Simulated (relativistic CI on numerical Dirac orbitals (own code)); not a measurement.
# Electric-dipole lines of Ts XIV

Computed by Dirac-Coulomb-Breit CI, KLI orbitals optimised for each configuration, model QED (radiative potential, 1s self-energy scaled to tabulated hydrogen-like ionisation energies up to Z = 110 and extrapolated), unscaled Slater integrals (own radial code, finite nucleus).

Configuration list (outside the closed core [Xe] 4f14 5d10): 5f¹⁴6s²6p⁶6d⁴, 5f¹⁴6s²6p⁶6d³7s, 5f¹⁴6s²6p⁶6d³6f, 5f¹⁴6s²6p⁵6d⁵, 5f¹⁴6s²6p⁶6d³7p, 5f¹⁴6s²6p⁶6d²7s7p, 5f¹⁴6s²6p⁶6d²6f7s, 5f¹⁴6s²6p⁶6d³6g, 5f¹⁴6s²6p⁶6d³5g, 5f¹⁴6s²6p⁶6d³7d, 5f¹⁴6s²6p⁶6d²5g7p, 5f¹⁴6s²6p⁶6d³8s, 5f¹⁴6s²6p⁶6d²5g6f, 5f¹⁴6s6p⁶6d⁵, 5f¹⁴6s²6p⁵6d⁴7s, 5f¹⁴6s²6p⁶6d³8p, 5f¹³6s²6p⁶6d⁵, 5f¹⁴6s²6p⁶6d³7f, 5f¹⁴6s²6p⁶6d²6g7p, 5f¹⁴6s²6p⁶6d³9s, 5f¹⁴6s²6p⁵6d⁴8s, 5f¹⁴6s²6p⁶6d²7s², 5f¹⁴6s²6p⁶6d6f7s², 5f¹⁴6s²6p⁶6d7s²7p, 5f¹⁴6s²6p⁶6d6g7s², 5f¹⁴6s²6p⁶6d5g7s², 5f¹⁴6s²6p⁶6d²6f², 5f¹⁴6s²6p⁶6d6f²7s, 5f¹⁴6s²6p⁶6d6f³, 5f¹⁴6s²6p⁶6d6f²7p, 5f¹⁴6s²6p⁶6d6f²6g, 5f¹⁴6s²6p⁶6d5g6f², 5f¹⁴6s²6p⁶6d²5g7s, 5f¹⁴6s²6p⁶6d5g6f7s, 5f¹⁴6s²6p⁶6d5g7s7p, 5f¹⁴6s²6p⁶6d5g6g7s, 5f¹⁴6s²6p⁶6d5g²7s, 5f¹⁴6s²6p⁶6d²7p², 5f¹⁴6s²6p⁶6d7s7p², 5f¹⁴6s²6p⁶6d6f7p², 5f¹⁴6s²6p⁶6d7p³, 5f¹⁴6s²6p⁶6d6g7p², 5f¹⁴6s²6p⁶6d5g7p². Double excitations out of closed p, d and f shells are left out; levels of such configurations are missing from the list, as are those of other unlisted configurations, and high levels can miss mixing partners. These lack a partner that the ground configuration has and come out too high: 5f¹⁴6s²6p⁶6d³7d, 5f¹⁴6s²6p⁶6d³8s, 5f¹⁴6s²6p⁵6d⁴7s, 5f¹⁴6s²6p⁶6d³8p, 5f¹⁴6s²6p⁶6d³7f.

```
λ vac (nm)                     Lower                       Upper   A (s⁻¹)  E lower (cm⁻¹)  E upper (cm⁻¹)
    14.154     5f¹⁴6s²6p⁶6d⁴ ³P0 [1]  5f¹⁴6s²6p⁶6d³6f ³D°1 [275]  2.26e+11               0          706500
    14.265     5f¹⁴6s²6p⁶6d⁴ ³P0 [1]  5f¹⁴6s²6p⁶6d³6f ⁵F°1 [262]  2.63e+11               0          701037
    14.331     5f¹⁴6s²6p⁶6d⁴ ³P0 [1]  5f¹⁴6s²6p⁶6d³6f ³D°1 [253]  2.62e+11               0          697791
    14.867     5f¹⁴6s²6p⁶6d⁴ ³F4 [3]    5f¹⁴6s²6p⁵6d⁵ ¹H°5 [376]  2.25e+10           69548          742177
    14.891     5f¹⁴6s²6p⁶6d⁴ ³F4 [3]  5f¹⁴6s²6p⁶6d³7p ³G°5 [372]  2.23e+10           69548          741087
    15.295     5f¹⁴6s²6p⁶6d⁴ ⁵D1 [2]  5f¹⁴6s²6p⁶6d³6f ⁵F°2 [274]  6.19e+10           52290          706089
    15.309     5f¹⁴6s²6p⁶6d⁴ ⁵D1 [2]    5f¹⁴6s²6p⁵6d⁵ ³D°2 [272]  1.84e+11           52290          705519
    15.448     5f¹⁴6s²6p⁶6d⁴ ³F4 [3]  5f¹⁴6s²6p⁶6d³6f ³F°3 [295]  9.31e+10           69548          716883
    15.448     5f¹⁴6s²6p⁶6d⁴ ⁵D2 [4]  5f¹⁴6s²6p⁶6d³6f ³F°3 [295]  6.25e+10           69550          716883
    15.484     5f¹⁴6s²6p⁶6d⁴ ³F4 [3]  5f¹⁴6s²6p⁶6d³6f ³G°3 [293]  6.84e+10           69548          715383
    15.484     5f¹⁴6s²6p⁶6d⁴ ⁵D2 [4]  5f¹⁴6s²6p⁶6d³6f ³G°3 [293]  5.79e+10           69550          715383
    15.570     5f¹⁴6s²6p⁶6d⁴ ³F3 [5]  5f¹⁴6s²6p⁶6d³6f ³F°3 [295]  5.35e+10           74639          716883
    15.607     5f¹⁴6s²6p⁶6d⁴ ³F3 [5]  5f¹⁴6s²6p⁶6d³6f ³G°3 [293]  3.61e+10           74639          715383
    16.035     5f¹⁴6s²6p⁶6d⁴ ⁵D2 [7]  5f¹⁴6s²6p⁶6d³6f ³F°3 [373]  4.91e+10          117477          741095
    16.045     5f¹⁴6s²6p⁶6d⁴ ⁵D2 [7]  5f¹⁴6s²6p⁶6d³6f ³F°3 [370]  8.45e+10          117477          740705
    18.193    5f¹⁴6s²6p⁶6d⁴ ¹I6 [12]  5f¹⁴6s²6p⁶6d³6f ³L°7 [229]  2.94e+10          134719          684381
    18.594     5f¹⁴6s²6p⁶6d⁴ ³F4 [3]  5f¹⁴6s²6p⁶6d³6f ³H°5 [126]  2.18e+10           69548          607357
    18.783    5f¹⁴6s²6p⁶6d⁴ ³H5 [10]  5f¹⁴6s²6p⁶6d³7p ³G°4 [187]  4.06e+10          129570          661959
    18.895    5f¹⁴6s²6p⁶6d⁴ ¹I6 [12]  5f¹⁴6s²6p⁶6d³7p ¹H°5 [195]  5.24e+10          134719          663964
    18.902    5f¹⁴6s²6p⁶6d⁴ ¹I6 [12]  5f¹⁴6s²6p⁶6d³7p ³H°6 [192]  2.41e+10          134719          663773
    19.007     5f¹⁴6s²6p⁶6d⁴ ³F4 [3]  5f¹⁴6s²6p⁶6d³7p ³G°3 [117]  4.87e+10           69548          595667
    24.345     5f¹⁴6s²6p⁶6d⁴ ³H4 [8]   5f¹⁴6s²6p⁶6d³7p ⁵D°4 [93]  2.21e+10          121239          532007
    24.371    5f¹⁴6s²6p⁶6d⁴ ¹I6 [12]   5f¹⁴6s²6p⁶6d³7p ³G°5 [99]  2.01e+10          134719          545050
    24.573     5f¹⁴6s²6p⁶6d⁴ ³F4 [3]   5f¹⁴6s²6p⁶6d³7p ³F°4 [83]  3.07e+10           69548          476500
    24.615    5f¹⁴6s²6p⁶6d⁴ ¹I6 [12]   5f¹⁴6s²6p⁶6d³7p ³I°6 [96]  1.66e+10          134719          540967
    24.641     5f¹⁴6s²6p⁶6d⁴ ³P0 [1]   5f¹⁴6s²6p⁶6d³7p ³D°1 [64]  2.67e+10               0          405828
    24.807     5f¹⁴6s²6p⁶6d⁴ ³F4 [3]   5f¹⁴6s²6p⁶6d³7p ³F°3 [80]  1.40e+10           69548          472664
    24.807     5f¹⁴6s²6p⁶6d⁴ ⁵D2 [4]   5f¹⁴6s²6p⁶6d³7p ³F°3 [80]  1.47e+10           69550          472664
    29.294  5f¹⁴6s²6p⁶6d³7s ⁵F5 [50]  5f¹⁴6s²6p⁶6d³7p ⁵G°6 [303]  2.72e+10          378104          719466
    29.456  5f¹⁴6s²6p⁶6d³7s ³G5 [41]  5f¹⁴6s²6p⁶6d³7p ³H°6 [192]  2.92e+10          324280          663773
```

Terms are leading LS components. Brackets give the number of a level in order of energy, since labels repeat. The list gives strong lines, with weight on those to low levels, without lines whose two gauges differ by over a factor of 2.5, among the lowest 400 of 12909 levels, so that lines to higher ones, which can be the strongest, are missing. Levels whose partners in the same complex of configurations lie outside the list can be far off, and so can their lines. Rates are taken at the computed energies, electric ones in the length gauge.

At this charge energies of transitions that change n are usually good to better than 1 %, and those within a shell (Δn = 0) to a few per cent. Terms inside the open d or f shell come out 10 to 20 % too wide with unscaled integrals. Levels and lines within the n = 5 or 6 shells can be off by up to 10 % or somewhat more, and those that change n by about 2 %, since core polarisation is missing.

LS names give the leading component of a level, which can be under half, so a name can repeat, a term be missing and a line seem to break the LS rules.

Run time: the calculation behind this took 22 s of wall time on one thread of Arm Neoverse V1. The host was shared, so the time is rough.
